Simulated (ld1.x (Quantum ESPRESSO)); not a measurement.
**lanthanum (La) TM semilocal: all-electron and pseudo phase curves**

```
Element                 : lanthanum
Generator               : ld1.x (Quantum ESPRESSO) 7.5
Type                    : norm-conserving Troullier–Martins (semilocal form)
Functional              : LDA (PZ)
Relativity              : scalar-relativistic
Frozen core             : [Kr] 4d10
Valence charge          : 11
Reference configuration : 4f0 5s2 5p6 5d1 6s2 6p0
Partial waves           : 5s (bound): rc 1.95 bohr; 5d (bound): rc 3.20 bohr; 4f (bound, empty): rc 0.80 bohr; 5p (bound): rc 2.40 bohr
Local potential         : the p channel
Core correction         : none
```

Occupied shells without a wave of their own: 6s. They enter only through the test configuration that unscreens the potential.

The phase is arctan(r·u′/u) with u = r·R(r), unwrapped; energies in Ry, scanned from -5 to 5 Ry. A pole is an energy at which the radial function vanishes at the test radius. The pseudo phase is shifted by a multiple of π to meet the all-electron one at the reference energy, and phase errors are pseudo minus all-electron; the curves can meet again beyond the range given. Levels narrower than the energy grid can be missing from the lists of poles.

Problem. For each channel, where are the poles, and over which energies does the pseudopotential scatter like the atom?

Solution.

```json
{"channel": "s", "radius (bohr)": "3.49", "reference energy (Ry)": "-2.87", "poles, all-electron": "-2.84, 1.50", "poles, pseudo": "-2.84, 1.28", "unbroken range about the reference energy with phases within 0.05 rad": "below -0.5", "phase error 1 Ry above the reference energy (rad)": "-0.001"}
{"channel": "p", "radius (bohr)": "3.49", "reference energy (Ry)": "-1.65", "poles, all-electron": "-1.57, 2.44", "poles, pseudo": "-1.57, 2.12", "unbroken range about the reference energy with phases within 0.05 rad": "below 0.0", "phase error 1 Ry above the reference energy (rad)": "-0.005"}
{"channel": "d", "radius (bohr)": "3.49", "reference energy (Ry)": "-0.24", "poles, all-electron": "0.23, 4.15", "poles, pseudo": "0.23, 3.98", "unbroken range about the reference energy with phases within 0.05 rad": "below 1.6", "phase error 1 Ry above the reference energy (rad)": "-0.003"}
{"channel": "f", "radius (bohr)": "3.49", "reference energy (Ry)": "-0.34", "poles, all-electron": "-0.31, 2.36", "poles, pseudo": "-0.31, 2.36", "unbroken range about the reference energy with phases within 0.05 rad": "below 4.2", "phase error 1 Ry above the reference energy (rad)": "+0.001"}
```

Phases in the p channel:

```
E (Ry)  all-electron  pseudo
 -5.00         1.434   1.434
 -4.48         1.424   1.424
 -3.96         1.413   1.413
 -3.44         1.397   1.397
 -2.92         1.375   1.375
 -2.40         1.335   1.335
 -1.88         1.142   1.141
 -1.36        -1.716  -1.716
 -0.84        -1.835  -1.838
 -0.32        -1.978  -1.991
  0.20        -2.417  -2.513
  0.72        -3.914  -4.076
  1.24        -4.463  -4.519
  1.76        -4.617  -4.656
  2.28        -4.695  -4.733
  2.80        -4.750  -4.800
  3.32        -4.802  -4.887
  3.84        -4.869  -5.092
  4.36        -4.994  -6.423
  4.88        -5.438  -7.534
```

Run time: the run behind this took 2.5 s on one thread (processor not recorded).
